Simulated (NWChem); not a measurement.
Molecule: CH₇InO; SMILES of its parts O.[CH3][InH2]

```xyz
10

In    -0.3898     0.1344     0.0039
H     -1.1914    -0.2664     1.5099
H     -1.2145    -0.2754    -1.4866
C      1.2767     1.5225    -0.0047
H      0.9071     2.5532     0.1144
H      1.8355     1.4670    -0.9503
H      1.9631     1.3112     0.8286
O      0.7936    -1.9932    -0.0013
H      0.5330    -2.4986     0.7788
H      0.4911    -2.5151    -0.7550
```
Atoms are numbered in this order, from 1.

Level: PBE0/def2-SVP with def2 effective core potentials on In (NWChem), optimised geometry, unscaled harmonic frequencies. def2 effective core potentials on In; no spin-orbit coupling.

Task: List the harmonic frequencies with IR intensities, and the thermochemistry.

Result: 
```json
[
 {"frequency (cm⁻¹)": "36", "IR intensity (km/mol)": "0.1"},
 {"frequency (cm⁻¹)": "95", "IR intensity (km/mol)": "4.8"},
 {"frequency (cm⁻¹)": "105", "IR intensity (km/mol)": "49.4"},
 {"frequency (cm⁻¹)": "236", "IR intensity (km/mol)": "19.3"},
 {"frequency (cm⁻¹)": "244", "IR intensity (km/mol)": "10.0"},
 {"frequency (cm⁻¹)": "352", "IR intensity (km/mol)": "37.2"},
 {"frequency (cm⁻¹)": "365", "IR intensity (km/mol)": "325.0"},
 {"frequency (cm⁻¹)": "497", "IR intensity (km/mol)": "47.9"},
 {"frequency (cm⁻¹)": "546", "IR intensity (km/mol)": "13.2"},
 {"frequency (cm⁻¹)": "553", "IR intensity (km/mol)": "43.8"},
 {"frequency (cm⁻¹)": "625", "IR intensity (km/mol)": "195.9"},
 {"frequency (cm⁻¹)": "706", "IR intensity (km/mol)": "110.2"},
 {"frequency (cm⁻¹)": "729", "IR intensity (km/mol)": "85.0"},
 {"frequency (cm⁻¹)": "1184", "IR intensity (km/mol)": "1.2"},
 {"frequency (cm⁻¹)": "1431", "IR intensity (km/mol)": "0.4"},
 {"frequency (cm⁻¹)": "1433", "IR intensity (km/mol)": "1.4"},
 {"frequency (cm⁻¹)": "1617", "IR intensity (km/mol)": "69.7"},
 {"frequency (cm⁻¹)": "1710", "IR intensity (km/mol)": "397.0"},
 {"frequency (cm⁻¹)": "1726", "IR intensity (km/mol)": "181.2"},
 {"frequency (cm⁻¹)": "3061", "IR intensity (km/mol)": "12.1"},
 {"frequency (cm⁻¹)": "3166", "IR intensity (km/mol)": "7.8"},
 {"frequency (cm⁻¹)": "3180", "IR intensity (km/mol)": "7.1"},
 {"frequency (cm⁻¹)": "3845", "IR intensity (km/mol)": "69.2"},
 {"frequency (cm⁻¹)": "3944", "IR intensity (km/mol)": "112.8"}
]
```

```yaml
zero_point_energy: 44.8 kcal/mol
thermal correction to the enthalpy at 298.15 K (with zero-point energy): 50.4 kcal/mol
heat capacity Cv: 25.1 cal/(mol K)
entropy at 298.15 K and 1 atm (symmetry number 1): 87.6 cal/(mol K)
```

Rigid rotor and harmonic oscillator; modes under 100 cm⁻¹ make the entropy uncertain.
